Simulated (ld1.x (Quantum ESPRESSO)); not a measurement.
**u(r) = r·R(r): atom against pseudo-atom (At (Z = 85))**

Columns: radius, all-electron u(r) and pseudo u(r) of the 6s shell (level -47.71 eV) of astatine in the configuration [Xe] 4f14 5d10 6s2 6p2; LDA (PZ), scalar-relativistic, TM scheme, ld1.x (Quantum ESPRESSO) 7.5.

| r (bohr) | all-electron | pseudo |
| --- | --- | --- |
| 0.103 | 0.1907 | -0.1247 |
| 0.205 | -0.1100 | -0.2254 |
| 0.308 | -0.2993 | -0.2870 |
| 0.410 | -0.0014 | -0.3047 |
| 0.513 | 0.3294 | -0.2905 |
| 0.615 | 0.4692 | -0.2650 |
| 0.718 | 0.4165 | -0.2465 |
| 0.820 | 0.2405 | -0.2484 |
| 0.923 | 0.0089 | -0.2806 |
| 1.025 | -0.2237 | -0.3517 |
| 1.128 | -0.4327 | -0.4661 |
| 1.230 | -0.6005 | -0.6034 |
| 1.332 | -0.7259 | -0.7259 |
| 1.435 | -0.8119 | -0.8119 |
| 1.538 | -0.8619 | -0.8619 |
| 1.640 | -0.8820 | -0.8820 |
| 1.743 | -0.8784 | -0.8784 |
| 1.845 | -0.8569 | -0.8569 |
| 1.948 | -0.8218 | -0.8218 |
| 2.050 | -0.7779 | -0.7779 |
| 2.153 | -0.7277 | -0.7277 |
| 2.255 | -0.6746 | -0.6746 |
| 2.358 | -0.6198 | -0.6198 |
| 2.460 | -0.5660 | -0.5660 |
| 2.562 | -0.5136 | -0.5136 |
| 2.665 | -0.4630 | -0.4630 |

**Question.** How many radial nodes do the two functions have?

**Answer.** The all-electron 6s function has n − l − 1 = 5 (the table is too coarse to show those close to the nucleus); the pseudo-wave has 0, since the states of the same l below it are removed with the core.

**Question.** At about which radius was the pseudo-wave matched?

**Answer.** 1.35 bohr, where the columns begin to agree (steps of 0.10 bohr).

**Question.** Where does each function peak?

**Answer.** Outermost all-electron maximum near 1.64 bohr, pseudo maximum near 1.64 bohr (to the table’s step).

**Question.** Is the pseudo-wave norm-conserving?

**Answer.** Yes: the TM scheme keeps the norm inside the radius equal to the all-electron one, which fixes the energy derivative of the logarithmic derivative at the level.

Run time: the calculation behind this took 2.2 s of wall time on one thread (processor not recorded).
